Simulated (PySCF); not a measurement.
Someone meant to run MP2/def2-SV(P) (PySCF) on H6BN, charge -1, doublet, at the geometry of the source list (a state made from the parent by changing its charge; the spin is typed, not shown lowest) (in this run its highest filled SCF level lies above zero, so its values depend strongly on the basis, on diffuse functions most of all).

Input for PySCF:
```python
from pyscf import gto, scf, mp

mol = gto.Mole()
mol.atom = '''
    B    -0.824500    0.108500   -0.017900
    N     0.820900   -0.110000    0.018300
    H    -1.225800   -0.630900   -0.859700
    H    -0.985700    1.257400   -0.288300
    H    -1.207600   -0.172300    1.073800
    H     1.018100   -1.066800    0.287500
    H     1.215800    0.535400    0.692800
    H     1.188900    0.078800   -0.906600
'''
mol.basis = 'def2-sv(p)'
mol.spin = 1
mol.verbose = 3
mol.build()

mf = scf.UHF(mol)
mf.kernel()

pt = mp.MP2(mf)
pt.kernel()
print('E(MP2) = %.10f' % pt.e_tot)
```

The log (banner, timings and long lists left out):

```
Traceback (most recent call last):
  File "input.py", line 17, in <module>
  File "site-packages/pyscf/gto/mole.py", line 2604, in build
  File "site-packages/pyscf/gto/mole.py", line 2392, in nelec
RuntimeError: Electron number 18 and spin 1 are not consistent
Note mol.spin = 2S = Nalpha - Nbeta, not 2S+1
```

Q: Why isn't this the intended calculation, and what should change?

A: The charge was left out. The run stops with an error: `RuntimeError: Electron number 18 and spin 1 are not consistent`. Mend: charge=-1.
```diff
 mol.basis = 'def2-sv(p)'
+mol.charge = -1
 mol.spin = 1
```
The mended run converges to -82.68727 Eh.
